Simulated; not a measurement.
Molecule: C3H7F, net charge 0, singlet state. SMILES: C(CC)F
Geometry: optimised at B3LYP-D3(BJ)/def2-TZVP.

Wanted: enthalpy of formation at 298 K, in kcal/mol. Set-up: 6-311+G** with 5d; frozen cores in correlated levels; no dispersion term unless named; LANL2DZ all-electron up to Ne; open shells spin-unrestricted; no spin-orbit coupling; 6-31G* and kin with 6d, 5d where marked; non-relativistic. Basis-set limits of correlation are two-point, X^-3; Hartree-Fock from the larger set. [CCSD(T)-MP2]/basis is that difference in the basis named. Ab initio and DFT rows: single points at B3LYP-D3(BJ) geometries, with unscaled harmonic terms from B3LYP/6-31G* at its own minima, enthalpies of formation by atomisation with measured atoms.

Measured values: CRC Handbook, as tabulated in the package chemicals; they hold spin-orbit and core effects, anharmonicity and other conformers. 

Value to compare with, the measured value: -68.3 kcal/mol.

| level | program | enthalpy of formation at 298 K (kcal/mol) | error |
|---|---|---|---|
| B3LYP/STO-3G | unnamed code | -243.5 | -175.2 |
| B3LYP/3-21G | unnamed code | -55.4 | 12.9 |
| B3LYP/LANL2DZ | unnamed code | -35.9 | 32.4 |
| B3LYP/6-31G | unnamed code | -43.9 | 24.4 |
| B3LYP/6-31G* | unnamed code | -67.3 | 1.0 |
| B3LYP/6-31+G* | unnamed code | -59.1 | 9.2 |
| B3LYP/6-31G** | unnamed code | -73.5 | -5.2 |
| B3LYP/def2-SVP | unnamed code | -70.4 | -2.1 |
| B3LYP/cc-pVDZ | unnamed code | -50.9 | 17.4 |
| B3LYP/6-311+G** | unnamed code | -58.4 | 9.9 |
| B3LYP/def2-TZVPD | unnamed code | -63.0 | 5.3 |
| RI-MP2/CBS(aug-cc-pVTZ,aug-cc-pVQZ)+[CCSD(T)-MP2]/aug-cc-pVTZ | unnamed code | -69.5 | -1.2 |

Among the 10 habitual levels, B3LYP/STO-3G lies farthest from the measured value (-175.2 kcal/mol); 7 of 10 lie above it, and their mean absolute error is 29.0 kcal/mol, the median 11.4. One case shows no general order.

The sets are all those run for this method; left out are runs that failed, that the program found above a lower state of the same kind, or whose <S^2> lies over 0.5 above the pure value.
